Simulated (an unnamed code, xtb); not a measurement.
One start, two levels: B2F4, start arrangement: two intended bridges, planar ring.

```xyz
6

B     -0.3268    -0.6927    -0.7291
B      0.3268     0.6927     0.7291
F     -0.7625    -1.6163    -1.7013
F      0.7625     1.6163     1.7013
F     -0.0578     0.8061    -0.7399
F      0.0578    -0.8061     0.7399
```
Charge 0, spin multiplicity 1.

With GFN2-xTB (xtb) the first stationary point (first-order saddle, 116i cm⁻¹; C2h) lies 3.74 eV below the start; after following the imaginary mode down by a further 1.99 eV, it ends as a complex of BF3 + BF (closest contact B2···F3 2.3 Å); point group C3v.

Problem. What does PBE-D3(BJ)/def2-TZVP, restricted (unnamed code) give from the same start?

Solution. A different structure: the first stationary point (saddle of order 3, 832i, 382i, 212i cm⁻¹; D2h, probably held by the symmetry of the start) lies 4.03 eV below the start; after following the imaginary mode down by a further 5.20 eV, the atoms rearrange to a network that is planar, 5 bonds (2 B with 3 neighbours, 4 F with 1 neighbour), SMILES FB(F)B(F)F; point group D2h.
Distances (Å): B1–B2 1.730, B1–F3 1.329, B1–F6 1.329, B2–F4 1.329, B2–F5 1.329; angles (°): B2–B1–F3 121.4, B2–B1–F6 121.4, F3–B1–F6 117.2, B1–B2–F4 121.4, B1–B2–F5 121.4, F4–B2–F5 117.2. GFN2-xTB: At the first point: The run left the plane of its flat start without a push: numerical noise or an electronic solution of lower symmetry broke it.
GFN2-xTB: At the end point: Distances between the pieces and their soft modes are only loosely converged. Bonds are judged by distance (1.2 times the sum of covalent radii, 1.32 for bridging hydrogen, 1.5 where pieces are held stiffly; atoms across a flat four-ring of two O, N, S or halogen bridges, and doubly bridged s-block atoms, are not joined).
